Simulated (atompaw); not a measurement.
# Pseudopotential generation for magnesium: PAW (atompaw), LDA (PW92), scalar-relativistic.

```json
{
  "Element": "Mg (Z = 12)",
  "Generator": "atompaw 4.2.0.5",
  "Type": "PAW",
  "Functional": "LDA (PW92)",
  "Relativity": "scalar-relativistic",
  "Frozen core": "[He]",
  "Valence charge": "10",
  "Reference configuration": "2s2 2p6 3s1 3p0 (charge +1)",
  "Partial waves": "2s (bound): rc 0.85 bohr; 3s (bound): rc 1.40 bohr; 2p (bound): rc 0.95 bohr; 3p (bound, empty): rc 1.40 bohr; 3d channel at 0.4 Ry: rc 1.40 bohr; 3d channel at 0.75 Ry: rc 1.40 bohr",
  "Local potential": "bessel scheme, radius 0.95 bohr",
  "Core correction": "smooth core density matched at 1.10 bohr",
  "Augmentation charge": "besselshape compensation charge, radius 1.35 bohr; PAW radius 1.40 bohr; waves and projectors: custom polynom2 7 10 vanderbiltortho"
}
```

All-electron outer shells of the reference configuration (LDA (PW92), scalar-relativistic, ld1.x):

```json
{"shell": "2s", "level (eV)": "-88.41", "outermost node (bohr)": "0.18", "outermost maximum (bohr)": "0.55"}
{"shell": "2p", "level (eV)": "-55.82", "outermost node (bohr)": "–", "outermost maximum (bohr)": "0.48"}
{"shell": "3s", "level (eV)": "-11.52", "outermost node (bohr)": "0.90", "outermost maximum (bohr)": "2.35"}
{"shell": "3p", "level (eV)": "-7.16", "outermost node (bohr)": "0.94", "outermost maximum (bohr)": "2.90"}
```

Results:

```json
{
 "Lowest eigenvalue of the overlap operator": "0.67 (s channel)",
 "Overlap eigenvalues printed by atompaw (projector basis)": "0.892, 1.79, 2.34, 7.69e+03, 9.1e+04, 1.55e+06",
 "Share of each valence orbital outside the PAW sphere": "2s 3 %, 3s 94 %, 2p 5 %, 3p 97 %"
}
```

A Bessel basis up to 400 Ry misses an occupied level by 0.11 Ry, so cutoffs and ghosts were not judged.

Generation and tests took about 0.78 s on one core of a shared server CPU.
